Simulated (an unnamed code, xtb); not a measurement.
# C2H5AlClF: which of two structures lies lower

We compare I, a singlet given by its coordinates, with II, a singlet given by its coordinates. Both are isolated molecules in the gas phase, relaxed with B3LYP-D3(BJ)/def2-SVP.

I (Å):

```xyz
10

C     0.1062    2.0100   -0.8762
C    -1.8872    1.9679    1.9071
Al   -1.3342    1.2496    0.1789
Cl   -2.3364   -0.5116   -0.4486
F    -2.6476    2.6082    0.7197
H     1.0040    1.3696   -0.8373
H     0.3944    3.0115   -0.5166
H    -0.1801    2.0972   -1.9375
H    -1.4068    2.8125    2.4175
H    -2.6725    1.5183    2.5275
```

Close contacts (Å): C1–Al3 1.94, C2–Al3 1.95, C2–F5 1.55, Al3–Cl4 2.12, Al3–F5 1.97, C1–H6 1.10, C1–H7 1.10, C1–H8 1.10, C2–H9 1.10, C2–H10 1.10.

II (Å):

```xyz
10

C    -1.6552    1.4748    0.0982
C    -0.5067   -1.7564   -0.2260
Al   -0.5986   -0.0361    0.7011
Cl   -2.0167   -2.1491    0.8498
F     0.3714    0.0995    2.0589
H    -2.4053    1.1760   -0.6518
H    -1.0144    2.2490   -0.3580
H    -2.1851    1.9502    0.9401
H    -0.8421   -1.8877   -1.2621
H     0.2463   -2.5085    0.0397
```

Close contacts (Å): C1–Al3 1.94, C2–Al3 1.96, C2–Cl4 1.90, Al3–Cl4 2.55, Al3–F5 1.67, C1–H6 1.10, C1–H7 1.10, C1–H8 1.10, C2–H9 1.10, C2–H10 1.10.

Which of the two would you expect CCSD(T)/def2-SVP + ΔMP2/def2-TZVPP electronic energies to favour?

Structure II; the calculation gives E(II) − E(I) = −17.6 kcal/mol.

How the difference moves with the method:

```json
{"level": "GFN2-xTB", "geometry": "GFN2-xTB", "E(II) − E(I) (kcal/mol)": "−17.2", "departure from the last row (kcal/mol)": "+0.5", "job, with rough time for the two": "optimisation"}
{"level": "HF/STO-3G", "geometry": "GFN2-xTB", "E(II) − E(I) (kcal/mol)": "+20.7", "departure from the last row (kcal/mol)": "+38.3", "job, with rough time for the two": "single point, 0.32 s"}
{"level": "r2SCAN-D4/def2-SVP", "geometry": "GFN2-xTB", "E(II) − E(I) (kcal/mol)": "−13.3", "departure from the last row (kcal/mol)": "+4.3", "job, with rough time for the two": "single point, 2.5 s"}
{"level": "B3LYP-D3(BJ)/def2-SVP", "geometry": "B3LYP-D3(BJ)/def2-SVP", "E(II) − E(I) (kcal/mol)": "−13.8", "departure from the last row (kcal/mol)": "+3.8", "job, with rough time for the two": "optimisation, 93 s"}
{"level": "HF/def2-SVP", "geometry": "B3LYP-D3(BJ)/def2-SVP", "E(II) − E(I) (kcal/mol)": "−12.0", "departure from the last row (kcal/mol)": "+5.6", "job, with rough time for the two": "part of the CCSD(T) run"}
{"level": "MP2/def2-SVP", "geometry": "B3LYP-D3(BJ)/def2-SVP", "E(II) − E(I) (kcal/mol)": "−15.3", "departure from the last row (kcal/mol)": "+2.3", "job, with rough time for the two": "part of the CCSD(T) run"}
{"level": "CCSD(T)/def2-SVP", "geometry": "B3LYP-D3(BJ)/def2-SVP", "E(II) − E(I) (kcal/mol)": "−14.2", "departure from the last row (kcal/mol)": "+3.4", "job, with rough time for the two": "single point"}
{"level": "CCSD(T)/def2-SVP + ΔMP2/def2-TZVPP", "geometry": "B3LYP-D3(BJ)/def2-SVP", "E(II) − E(I) (kcal/mol)": "−17.6", "departure from the last row (kcal/mol)": "", "job, with rough time for the two": "single point, 23 s"}
```

HF/STO-3G puts the two in the other order. The largest departure from CCSD(T)/def2-SVP + ΔMP2/def2-TZVPP is that of HF/STO-3G, 38.3 kcal/mol. The last row adds to CCSD(T) the change of the MP2 difference between the two basis sets, here −3.4 kcal/mol, a large step that makes the value less sure.

With harmonic frequencies from B3LYP-D3(BJ)/def2-SVP (ideal gas, rigid rotor, one conformer each, 298.15 K, 1 atm): the zero-point term adds −0.1 kcal/mol; ΔH is −17.7 and ΔG −17.9 kcal/mol.

The correlated steps freeze 13 core orbitals. Programs: unnamed code, xtb 6.7.1; the last row on 2 threads of Intel(R) Xeon(R) Platinum 8488C (Sapphire Rapids) on a shared host.
